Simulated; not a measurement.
Reactions of `BC=C(C)F`.

Computed with an electronic-structure code on PBE0-D4/def2-TZVP structures; ΔE is electronic, products minus reactants. CCSD(T)/CBS is the MP2 limit (def2-TZVPP, def2-QZVPP) plus CCSD(T) − MP2 in def2-TZVPP, frozen cores. This one scheme is used for every species, atoms too. Double bonds are as drawn, so ΔE can hold a change between cis and trans. DFT in def2-TZVPP. B3LYP here is the variant with VWN-RPA as its local correlation; programs differ in this. No spin–orbit coupling; open shells (•) take unrestricted orbitals. Spin–orbit coupling would lower the free atoms: a little for B, C, F. For Ge outer-core shells are correlated without core-valence functions, so the limit isn't a true one: a few kJ/mol of doubt a bond, and 10 to 20 or more in all where bonds break to atoms. Scalar relativity is left out up to krypton. Each species was taken in one conformer, which may not be the lowest.

```json
{"reaction": "`B/C=C(/C)F` → `FB1CCC1`", "B3LYP-D4 (eV)": "-1.79", "CCSD/CBS(def2) (eV)": "-2.03", "r2SCAN-D4 (eV)": "-1.91"}
{"reaction": "`B/C=C(/C)F` → `B/C(C)=C/F`", "B3LYP-D4 (eV)": "0.14", "CCSD/CBS(def2) (eV)": "0.13", "r2SCAN-D4 (eV)": "0.17"}
{"reaction": "`B/C=C(/C)F` + `C[SiH2][GeH3]` → `B[SiH2][GeH3]` + `C/C=C(/C)F`", "B3LYP-D4 (eV)": "0.87", "CCSD/CBS(def2) (eV)": "0.83", "r2SCAN-D4 (eV)": "0.89"}
{"reaction": "`B/C=C(/C)F` → `CC1CB1F`", "B3LYP-D4 (eV)": "-0.98", "CCSD/CBS(def2) (eV)": "-1.14", "r2SCAN-D4 (eV)": "-1.09"}
{"reaction": "`B/C=C(/C)F` → `B/C=C/CF`", "B3LYP-D4 (eV)": "0.39", "CCSD/CBS(def2) (eV)": "0.33", "r2SCAN-D4 (eV)": "0.47"}
{"reaction": "`B/C=C(/C)F` + `C[SiH](N)Cl` → `BN[SiH](C)Cl` + `C=C(C)F`", "B3LYP-D4 (eV)": "-1.01", "CCSD/CBS(def2) (eV)": "-1.04", "r2SCAN-D4 (eV)": "-0.95"}
{"reaction": "`B/C=C(/C)F` + H₂S → `B/C=C(\\C)S` + H–F", "B3LYP-D4 (eV)": "-0.20", "CCSD/CBS(def2) (eV)": "-0.26", "r2SCAN-D4 (eV)": "-0.19"}
{"reaction": "`B/C=C(/C)F` + H₂ → `C=C(C)F` + BH₃", "B3LYP-D4 (eV)": "0.27", "CCSD/CBS(def2) (eV)": "0.16", "r2SCAN-D4 (eV)": "0.37"}
{"reaction": "`B/C=C(/C)F` + `C1=NC1` → `BC1C=N1` + `C=C(C)F`", "B3LYP-D4 (eV)": "0.14", "CCSD/CBS(def2) (eV)": "0.12", "r2SCAN-D4 (eV)": "0.16"}
{"reaction": "`B/C=C(/C)F` → B• + 3 C• + F• + 6 H•", "B3LYP-D4 (eV)": "45.82", "CCSD/CBS(def2) (eV)": "44.82", "r2SCAN-D4 (eV)": "45.99"}
```

Question: Give the CCSD(T)/CBS values in the same order. (Best estimate.)

Answer: The calculation gave: -2.00, 0.12, 0.84, -1.12, 0.35, -1.04, -0.32, 0.22, 0.11, 45.47 eV.

Largest T1 diagnostic: 0.014, for B•.

Wall times of runs on species here (2 to 12 atoms): PBE0-D4/def2-TZVPP single point (18 runs), 0.05 to 5.5 s each on 2 to 4 threads; B3LYP-D4/def2-TZVPP single point (18 runs), 0.1 to 9 s each on 2 to 4 threads; MP2/def2-QZVPP single point (14 runs), 6 to 46 s each on 2 to 4 threads; PBE0-D4/def2-TZVP vibrational analysis (14 runs), 0.15 s to 5 min each on 2 to 4 threads, plus one NVIDIA H100 GPU for one of the runs. They ran on various AMD EPYC, Arm Neoverse and Intel Xeon processors (where recorded). Some hosts and some GPUs were shared, so the times are rough. The program was a development build.
